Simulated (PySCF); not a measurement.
C7H8O2S.
Atom-mapped SMILES: `[CH3:1][S:2](=[O:3])(=[O:4])[c:5]1[cH:6][cH:7][cH:8][cH:9][cH:10]1` (hydrogens: H11, H12, H13 on C1; H14 on C6; H15 on C7; H16 on C8; H17 on C9; H18 on C10)

The same species was optimised twice, with GFN2-xTB and with PBE0-D3(BJ)/def2-SVP (PySCF), and the same property calculations (PySCF, gas phase) were run on both structures.

| coordinate | GFN2-xTB | PBE0-D3(BJ)/def2-SVP | change |
| --- | --- | --- | --- |
| C1–S2 (Å) | 1.820 | 1.785 | -0.035 |
| S2=O4 (Å) | 1.438 | 1.461 | +0.023 |
| S2=O3 (Å) | 1.438 | 1.460 | +0.022 |
| C5–C6 (Å) | 1.381 | 1.394 | +0.013 |
| C5–C10 (Å) | 1.381 | 1.392 | +0.011 |
| S2–C5 (Å) | 1.794 | 1.784 | -0.010 |
| C7–C8 (Å) | 1.386 | 1.396 | +0.010 |
| C8–C9 (Å) | 1.386 | 1.395 | +0.009 |
| C9–C10 (Å) | 1.385 | 1.393 | +0.008 |
| C6–C7 (Å) | 1.385 | 1.393 | +0.008 |
| O3–S2–O4 (°) | 118.3 | 121.3 | +3.0 |
| O4–S2–C5 (°) | 109.1 | 107.8 | -1.3 |
| O3–S2–C5 (°) | 109.1 | 107.9 | -1.2 |
| C1–S2–O3 (°) | 108.2 | 107.2 | -1.0 |
| C1–S2–C5 (°) | 103.1 | 103.9 | +0.8 |
| C1–S2–O4 (°) | 108.0 | 107.4 | -0.6 |
| C5–C10–C9 (°) | 119.1 | 118.7 | -0.4 |
| C5–C6–C7 (°) | 119.1 | 118.7 | -0.4 |
| C1–S2–C5–C6 (°) | 89 | 86 | -3 |

Rotational constants: A = 2544, B = 821.7, C = 729.4 MHz (GFN2-xTB) against A = 2517, B = 826.4, C = 725.2 MHz (PBE0-D3(BJ)/def2-SVP). Atoms that the bonding makes alike are paired by their places after alignment.

On the GFN2-xTB structure: HOMO (eV) -8.06 [PBE0/pcSseg-1]; LUMO (eV) -1.29 [PBE0/pcSseg-1]; dipole (D) 5.16 [PBE0/pcSseg-1]; GIAO shielding of C1 (ppm) 135.0 [PBE0/pcSseg-1]; GIAO shielding of S2 (ppm) 213.6 [PBE0/pcSseg-1]; GIAO shielding of O3/O4 (mean) (ppm) 137.1 [PBE0/pcSseg-1]; GIAO shielding of C5 (ppm) 37.1 [PBE0/pcSseg-1]; GIAO shielding of C6/C10 (mean) (ppm) 53.9 [PBE0/pcSseg-1]; GIAO shielding of C7/C9 (mean) (ppm) 52.4 [PBE0/pcSseg-1]; GIAO shielding of C8 (ppm) 48.0 [PBE0/pcSseg-1].

Task: What do these properties become on the PBE0-D3(BJ)/def2-SVP structure?

Result: 
| property | level | on GFN2-xTB | on PBE0-D3(BJ)/def2-SVP | change |
| --- | --- | --- | --- | --- |
| HOMO (eV) | PBE0/pcSseg-1 | -8.06 | -8.02 | +0.04 |
| LUMO (eV) | PBE0/pcSseg-1 | -1.29 | -1.35 | -0.06 |
| dipole (D) | PBE0/pcSseg-1 | 5.16 | 5.06 | -0.10 |
| energy, GFN2-xTB geometry as zero (kcal/mol) | PBE0/pcSseg-1 | 0.0 | -2.2 | -2.2 |
| GIAO shielding of C1 (ppm) | PBE0/pcSseg-1 | 135.0 | 135.2 | +0.2 |
| GIAO shielding of S2 (ppm) | PBE0/pcSseg-1 | 213.6 | 205.0 | -8.6 |
| GIAO shielding of O3/O4 (mean) (ppm) | PBE0/pcSseg-1 | 137.1 | 127.4 | -9.7 |
| GIAO shielding of C5 (ppm) | PBE0/pcSseg-1 | 37.1 | 36.1 | -1.0 |
| GIAO shielding of C6/C10 (mean) (ppm) | PBE0/pcSseg-1 | 53.9 | 50.7 | -3.2 |
| GIAO shielding of C7/C9 (mean) (ppm) | PBE0/pcSseg-1 | 52.4 | 50.0 | -2.4 |
| GIAO shielding of C8 (ppm) | PBE0/pcSseg-1 | 48.0 | 45.7 | -2.3 |

The heavy atoms differ by 0.058 Å rms after alignment (one structure mirrored). Among bonds between heavy atoms C1–S2 changes most (-0.035 Å). Changes are differences of the printed values. Neither structure is proved a minimum here.

Conformer computed: `[CH3:1][S:2](=[O:3])(=[O:4])[c:5]1[cH:6][cH:7][cH:8][cH:9][cH:10]1`: C1–S2–C5–C6 86°.

Wall times with 18 atoms in the input: PBE0/pcSseg-1 NMR shielding (2 runs), 37 to 48 s each; PBE0-D3(BJ)/def2-SVP geometry optimisation, 2.8 min. They ran on one thread (processor not recorded). This isn't a like-for-like benchmark.
